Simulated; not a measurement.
Geometry optimisation, RHF/def2-SVP.

Input:

```yaml
crystal:
  periodic: [false, false, false]
  atoms:
    - { symbol: Mo, position_ang: [0.307953, 0.27362, -0.304536] }
    - { symbol: Cl, position_ang: [-0.300187, -0.361836, 3.119696] }
    - { symbol: F, position_ang: [1.95834, 0.008417, -1.07177] }
    - { symbol: F, position_ang: [0.161408, 1.919335, -1.0639] }
    - { symbol: F, position_ang: [-1.302359, 0.562283, 0.424519] }
    - { symbol: F, position_ang: [0.297034, -1.409207, 0.31335] }
    - { symbol: Cl, position_ang: [-0.495502, -0.515114, -2.292645] }
    - { symbol: O, position_ang: [1.328216, 1.023236, 1.017804] }
    - { symbol: H, position_ang: [2.240201, 1.293381, 0.971894] }
    - { symbol: H, position_ang: [0.382596, 0.760585, 3.004388] }
basis:
  gaussian: { orbitals: def2-SVP }
hamiltonian:
  xc: hf
relax:
  f_tol: 0.03
  max_steps: 50
```

Run as:

```bash
$ dft run input.yaml --threads 4 --pin off --max-ram 5120MiB --backend cpu --events-out ev --progress --plain --runs-dir out
```

Question: Where does it end, and by what steps?

Answer: The run ended unconverged. After 49 steps the energy has fallen by 0.581 eV; Cl2 moved furthest, 1.39 Å.

```
step  energy less start (eV)  largest force component (eV/Å)  accepted
   0                  0.0000                           1.342       yes
   2                 -0.2586                           0.360       yes
   4                 -0.3275                           0.179       yes
   6                 -0.3070                           1.244        no
   8                 -0.3462                           0.141       yes
  10                 -0.3373                           1.042        no
  12                 -0.3679                           0.211       yes
  14                 -0.3740                           0.137       yes
  16                 -0.3842                           0.276       yes
  18                 -0.3914                           0.057       yes
  20                 -0.3976                           0.057       yes
  22                 -0.3978                           0.641        no
  24                 -0.4116                           0.052       yes
  26                 -0.4163                           0.173       yes
  28                 -0.4194                           0.107       yes
  30                 -0.4227                           0.542       yes
  32                 -0.4301                           0.321       yes
  34                 -0.4431                           0.751       yes
  36                 -0.4650                           0.470       yes
  38                 -0.5100                           0.651       yes
  40                 -0.5424                           0.699       yes
  42                 -0.5613                           0.487       yes
  44                 -0.5750                           0.255       yes
  46                 -0.5801                           0.073       yes
  48                 -0.5805                           0.072       yes
  49                 -0.5806                           0.038       yes
```

```xyz
10
Properties=species:S:1:pos:R:3
Mo 0.603 0.253 -0.595
Cl 0.270 0.731 3.756
F 1.901 0.312 -1.839
F 0.268 1.993 -0.961
F -0.738 0.192 0.686
F 0.933 -1.519 -0.430
Cl -1.089 -0.290 -2.044
O 1.624 0.652 0.793
H 1.541 0.759 1.746
H -0.735 0.472 3.008
```

Time of the run: 3.5 min on 4 threads of Intel(R) Xeon(R) Platinum 8259CL CPU @ 2.50GHz (Skylake/Cascade Lake) (shared host), peak memory 0.49 GiB.
